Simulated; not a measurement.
BH₆InSi (`B[SiH2][InH2]`). Total charge 0; spin multiplicity 1. In takes the def2 core potential.

| atom | x (Å) | y (Å) | z (Å) |
| --- | --- | --- | --- |
| B1 | -0.418 | 0.806 | -0.991 |
| Si2 | -1.406 | -0.104 | 0.333 |
| In3 | 1.312 | -0.432 | 0.379 |
| H4 | -0.017 | 1.917 | -0.784 |
| H5 | -0.189 | 0.273 | -2.040 |
| H6 | -1.879 | -1.509 | 0.219 |
| H7 | -1.676 | 0.419 | 1.698 |
| H8 | 2.666 | 0.136 | -0.515 |
| H9 | 1.606 | -1.506 | 1.700 |

List the harmonic frequencies (cm⁻¹, unscaled) at PBE0-D4/def2-TZVP. (An estimate is asked.)

The calculation gave: 81, 170, 228, 320, 337, 351, 491, 497, 611, 689, 725, 757, 832, 947, 1110, 1793, 1822, 2220, 2235, 2555, 2640.

Is this a minimum?

Yes, all 21 modes are real.

Give the ideal-gas thermochemistry at 298.15 K and 1 bar (rigid rotor, harmonic oscillator; point group Cs, symmetry number 1).

Zero-point energy 128.1 kJ/mol; H(298) − E = 148.7 kJ/mol; entropy 344.0 J/(mol·K), of which translation 172.1, rotation 109.6, vibration 62.3; G(298) − E = 46.2 kJ/mol. Modes under 100 cm⁻¹ are hindered rotations or soft bends, so the harmonic entropy is rough.

And at 400, 500, 600, 800 and 1000 K?


| T (K) | H − E (kJ/mol) | S (J/mol/K) | G − E (kJ/mol) |
| --- | --- | --- | --- |
| 400 | 160.6 | 378.1 | 9.3 |
| 500 | 173.7 | 407.2 | -29.9 |
| 600 | 187.9 | 433.1 | -72.0 |
| 800 | 218.9 | 477.6 | -163.2 |
| 1000 | 252.5 | 515.1 | -262.5 |

Rotational constants (cm⁻¹)?

0.3705, 0.07879, 0.06767.

Wall-clock times of runs on this molecule (9 atoms): PBE0-D4/def2-TZVP relaxation, 26 s; PBE0-D4/def2-TZVP vibrational analysis, 2 min. They ran on 2 threads of Arm Neoverse V2. The hosts were shared with other jobs. The program was a development build.
